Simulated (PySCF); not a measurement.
In2(mu-F)2(Me)4 (C4H12F2In2), SMILES [CH3][In]([CH3])[F].[CH3][In]([F])[CH3] (of the two monomers; the molecule is their bridged dimer), neutral, multiplicity 1.

Geometry optimised at PBE0-D3(BJ)/def2-SVP. The isomer is the one that the SMILES or the coordinates give; other isomers of the formula were not compared. The def2 effective core potentials stand for the cores of In; spin–orbit coupling is left out.

The numbers are results of M06-2X/def2-SVP run with PySCF, not measurements.

Computed frontier levels, gap, dipole moment and polarisability:
```yaml
highest_occupied_level: -8.49 eV
lowest_empty_level: 0.60 eV
orbital_gap: 9.09 eV
dipole_moment: 0.004 e·Å
quadrupole, principal values (traceless, Buckingham form, about the centre of nuclear charge): -6.53, -4.54, 11.07 D·Å
mean_static_polarisability: 101.1 bohr³ (14.98 Å³)
polarisability_principal_values: 75.2, 100.8, 127.2 bohr³
```
